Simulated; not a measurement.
Computed with an electronic-structure code on PBE0-D4/def2-TZVP structures; ΔE is electronic, products minus reactants. CBS: MP2 limit from def2 TZ/QZ plus the TZ coupled-cluster correction, frozen cores. Functionals use def2-TZVPP. B3LYP here is the variant with VWN-RPA as its local correlation; programs differ in this. For Br outer-core shells are correlated without core-valence functions, which leaves a few kJ/mol of doubt a bond. Scalar relativity is left out up to krypton. Each species was taken in one conformer, which may not be the lowest.

Reaction (formal exchange of groups at the Al–C bond): `O[CH2][Al]([SH])[Br]` + `CCCS` → `[SH][Al]([SH])[Br]` + `CCCCO`

CCSD(T)/CBS gives -36.1 kcal/mol.

Q: Another level gave -36.4 kcal/mol. Which?
A. B3LYP/def2-TZVPP
B. CCSD(T)/def2-TZVPP
C. HF/def2-TZVPP
D. PBE-D4/def2-TZVPP

A: B. CCSD(T)/def2-TZVPP -36.4, HF/def2-TZVPP -38.5, B3LYP -34.9, PBE-D4 -33.9 kcal/mol.

Largest T1 diagnostic among the species: 0.009.

From PBE to PBE0 (25 % exact exchange), in def2-TZVPP and without D4, ΔE moves by −1.6 kcal/mol. In def2-TZVPP, CCSD(T) changes the Hartree–Fock value by +2.1 kcal/mol (the triples alone add +0.3 kcal/mol) and MP2 changes it by +1.6 kcal/mol.

CCSD(T)/CBS has its own doubt, a few kJ/mol and more with outer-core shells, so smaller differences from it don't rank the levels.

Wall times of runs on species here (6 to 15 atoms): PBE-D4/def2-TZVPP single point (4 runs), 2 to 3.2 s each; PBE0-D4/def2-TZVP vibrational analysis (3 runs), 2 to 3.7 min each. They ran on 2 to 4 threads of Arm Neoverse V1 or Intel Xeon Platinum 8488C (where recorded). Some hosts were shared, so the times are rough. The program was a development build.
